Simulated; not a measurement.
OZn (SMILES [O]=[Zn]), singlet, geometry from GFN2-xTB (such geometries of metal compounds can be far from the true shape).

Here is a job for the program.
Input:
```yaml
crystal:
  periodic: [false, false, false]
  atoms:
    - {symbol: Zn, position_ang: [-0.00000000, -0.00000000, -0.33822725]}
    - {symbol: O, position_ang: [0.00000000, 0.00000000, 1.26835217]}
basis:
  gaussian:
    orbitals: STO-3G
hamiltonian:
  xc: r2scan
```

### Question
Give the total energy at the level R2SCAN/STO-3G run with an electronic-structure code.

### Answer
-1832.8441 Eh

### Question
Predict the number of basis functions from R2SCAN/STO-3G.

### Answer
23
